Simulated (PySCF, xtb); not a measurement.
Al(Cl)2(Me)(OMe2) (C₃H₉AlCl₂O), SMILES COC.[CH3][Al]([Cl])[Cl] (of its parts, which are bonded in the computed structure), neutral, multiplicity 1.

xtb 6.7.1 with GFN2-xTB at its own geometry gives an orbital gap of 7.20 eV and a dipole moment of 5.90 D.

Geometry optimised at PBE-D3(BJ)/def2-SVP.

### Question
What does PySCF with ωB97X/def2-TZVP give? (The exact figures need the calculation; the answer reports its results.)

### Answer
gap 12.56 eV (levels -10.36 and 2.20 eV), dipole 6.29 D.
